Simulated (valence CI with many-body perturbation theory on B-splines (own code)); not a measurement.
## E1 line list for At⁵⁴⁺

Calculated by valence CI with perturbative core correlation (CI+MBPT): three valence electrons over a frozen Dirac-Fock core [Ar] 3d10, a basis of 11 s, 11 p, 9 d, 7 f, 5 g, 2 h, 1 i functions for each j, with the one-electron correlation potential Σ1 (screened to all orders), the two-electron term Σ2, the three-electron term Σ3, Breit, model QED; selected single and double excitations, second order for the rest (own B-spline code, finite nucleus).

The last digits are not significant, and no measured levels were compared; by estimate large intervals hold to a few tenths of a per cent, small ones and those within an open d or f shell to about a per cent.

Lines 101 to 150 of 277 in falling wavelength, among levels below 933.20 eV, chosen from the strongest by gf and those to the six lowest levels. Wavelengths and rates use the calculated energies. Electric multipoles are in the length gauge, E1 and E2 with the static RPA response of the core. Weak lines are less certain than strong ones. Lines between different terms over intervals too small for the method are left out, as are lines whose strength nearly cancels. The highest levels of a list are the least certain.

Levels are named by their leading jj configuration (3d3/2^4 stands for four electrons in 3d with j = 3/2), which in mixed levels can hold well under half, so a name can repeat and another be missing. Letters in brackets count levels of one name in rising energy.

```csv
λ vac (nm),Upper,Lower,A (s⁻¹),S (a.u.)
5.060,(4p1/2 4p3/2 4d5/2) J=5/2 [b],(4p1/2 4p3/2^2) J=5/2,1.42e+11,5.44e-02
5.057,(4s 4p1/2 4f5/2) J=5/2 [b],(4s 4p1/2 4d3/2) J=3/2 [b],2.29e+11,8.77e-02
5.049,(4s 4p3/2 4d5/2) J=3/2 [b],(4s 4p3/2^2) J=1/2,5.43e+11,1.38e-01
5.047,(4s 4p3/2 4d5/2) J=5/2 [b],(4s 4p3/2^2) J=3/2,1.10e+12,4.18e-01
5.039,(4s 4p1/2 4f5/2) J=3/2,(4s 4p1/2 4d3/2) J=3/2 [b],1.06e+11,2.69e-02
5.038,(4s 4p3/2 4d5/2) J=7/2 [a],(4s 4p3/2^2) J=5/2,4.89e+11,2.47e-01
5.032,(4s 4p3/2 4d5/2) J=3/2 [a],(4s 4p3/2^2) J=5/2,1.14e+11,2.88e-02
5.031,(4p1/2 4p3/2 4d5/2) J=5/2 [b],(4p1/2 4p3/2^2) J=3/2,1.06e+12,4.00e-01
4.995,(4p1/2 4p3/2 4d5/2) J=3/2 [b],(4p1/2 4p3/2^2) J=5/2,8.15e+10,2.01e-02
4.995,(4s^2 4f5/2) J=5/2,(4s^2 4d3/2) J=3/2,2.57e+11,9.47e-02
4.992,(4s 4p1/2 4f5/2) J=3/2,(4s 4p1/2 4d3/2) J=1/2,3.13e+11,7.69e-02
4.981,(4s 4p1/2 4d5/2) J=5/2 [b],(4s 4p1/2 4p3/2) J=5/2,1.33e+11,4.86e-02
4.940,(4s 4p1/2 4d5/2) J=3/2,(4s 4p1/2 4p3/2) J=5/2,2.62e+10,6.23e-03
4.839,(4s 4p3/2 4d5/2) J=7/2 [b],(4s 4p3/2^2) J=5/2,7.22e+11,3.23e-01
4.811,(4s 4p1/2 4f5/2) J=7/2,(4s 4p1/2 4d3/2) J=5/2,3.44e+11,1.51e-01
4.805,(4p1/2^2 4f5/2) J=5/2,(4p1/2^2 4d3/2) J=3/2,4.57e+11,1.50e-01
4.778,(4s 4p1/2 4d5/2) J=5/2 [b],(4s 4p1/2 4p3/2) J=3/2 [a],1.13e+10,3.67e-03
4.768,(4s 4p1/2 4f5/2) J=5/2 [a],(4s 4p1/2 4d3/2) J=3/2 [a],4.33e+11,1.39e-01
4.741,(4s 4p1/2 4d5/2) J=3/2,(4s 4p1/2 4p3/2) J=3/2 [a],8.66e+10,1.82e-02
4.708,(4s 4p1/2 4f5/2) J=5/2 [b],(4s 4p1/2 4d3/2) J=5/2,1.10e+11,3.39e-02
4.597,(4s 4p3/2 4d5/2) J=5/2 [b],(4s 4p3/2^2) J=5/2,8.96e+10,2.58e-02
4.422,(4s 4p3/2 4d3/2) J=7/2,(4s^2 4d5/2) J=5/2,5.18e+10,1.77e-02
4.188,(4p1/2 4p3/2 4d3/2) J=5/2 [b],(4s 4p1/2 4d5/2) J=3/2,6.84e+10,1.49e-02
3.934,(4s^2 4f5/2) J=5/2,(4s 4p1/2 4p3/2) J=3/2 [b],7.13e+10,1.28e-02
3.928,(4s 4p1/2 4p3/2) J=3/2 [a],(4s^2 4p1/2) J=1/2,1.27e+10,1.52e-03
3.897,(4p1/2 4p3/2 4d5/2) J=7/2 [a],(4s 4p1/2 4d5/2) J=5/2 [b],9.44e+10,2.21e-02
3.884,(4s 4p3/2 4d5/2) J=5/2 [a],(4s^2 4d5/2) J=5/2,4.03e+11,7.00e-02
3.842,(4s 4p3/2^2) J=5/2,(4s^2 4p3/2) J=3/2,6.45e+11,1.08e-01
3.831,(4p1/2 4p3/2 4d5/2) J=3/2 [a],(4s 4p1/2 4d5/2) J=3/2,7.87e+11,8.73e-02
3.810,(4p1/2 4p3/2 4d5/2) J=7/2 [a],(4s 4p1/2 4d5/2) J=7/2,9.55e+10,2.09e-02
3.806,(4p1/2 4p3/2^2) J=3/2,(4s 4p1/2 4p3/2) J=1/2,1.16e+12,1.27e-01
3.799,(4s 4p3/2 4d5/2) J=7/2 [a],(4s^2 4d5/2) J=5/2,2.88e+11,6.23e-02
3.796,(4s 4p3/2 4d5/2) J=3/2 [a],(4s^2 4d5/2) J=5/2,2.29e+11,2.47e-02
3.788,(4p1/2 4p3/2 4d5/2) J=5/2 [a],(4s 4p1/2 4d5/2) J=5/2 [b],7.78e+11,1.25e-01
3.778,(4p1/2 4p3/2^2) J=3/2,(4s 4p1/2 4p3/2) J=3/2 [b],2.35e+11,2.50e-02
3.763,(4p1/2 4p3/2 4d5/2) J=9/2,(4s 4p1/2 4d5/2) J=7/2,8.79e+11,2.31e-01
3.762,(4p1/2 4p3/2^2) J=5/2,(4s 4p1/2 4p3/2) J=3/2 [b],1.09e+12,1.71e-01
3.762,(4s^2 4f5/2) J=5/2,(4s 4p1/2 4p3/2) J=5/2,3.08e+09,4.85e-04
3.745,(4p1/2 4p3/2 4d3/2) J=5/2 [a],(4s 4p1/2 4d3/2) J=5/2,4.32e+11,6.72e-02
3.725,(4p1/2 4p3/2 4d5/2) J=7/2 [a],(4s 4p1/2 4d5/2) J=5/2 [a],1.23e+12,2.51e-01
3.715,(4p1/2 4p3/2 4d3/2) J=3/2 [a],(4s 4p1/2 4d3/2) J=5/2,3.00e+11,3.04e-02
3.707,(4p3/2^3) J=3/2,(4s 4p3/2^2) J=3/2,3.12e+12,3.14e-01
3.705,(4p1/2 4p3/2 4d5/2) J=5/2 [a],(4s 4p1/2 4d5/2) J=7/2,2.56e+11,3.86e-02
3.700,(4s 4p3/2 4d3/2) J=3/2 [b],(4s^2 4d3/2) J=3/2,1.26e+12,1.26e-01
3.692,(4p1/2 4p3/2 4d3/2) J=3/2 [b],(4s 4p1/2 4d3/2) J=3/2 [b],3.09e+11,3.07e-02
3.686,(4p1/2 4p3/2^2) J=1/2,(4s 4p1/2 4p3/2) J=1/2,4.70e+11,2.32e-02
3.685,(4s 4p3/2 4d5/2) J=7/2 [b],(4s^2 4d5/2) J=5/2,1.64e+12,3.23e-01
3.668,(4p1/2 4p3/2 4d5/2) J=5/2 [b],(4s 4p1/2 4d5/2) J=3/2,4.15e+11,6.07e-02
3.668,(4p1/2 4p3/2 4d3/2) J=5/2 [b],(4s 4p1/2 4d3/2) J=3/2 [b],1.34e+12,1.95e-01
3.667,(4p1/2 4p3/2 4d3/2) J=3/2 [b],(4s 4p1/2 4d3/2) J=1/2,4.80e+11,4.67e-02
```

Run time: the calculation behind this took 1.8 min (wall time) on one thread of Intel Xeon Platinum 8488C (Sapphire Rapids). The host was shared with other jobs.
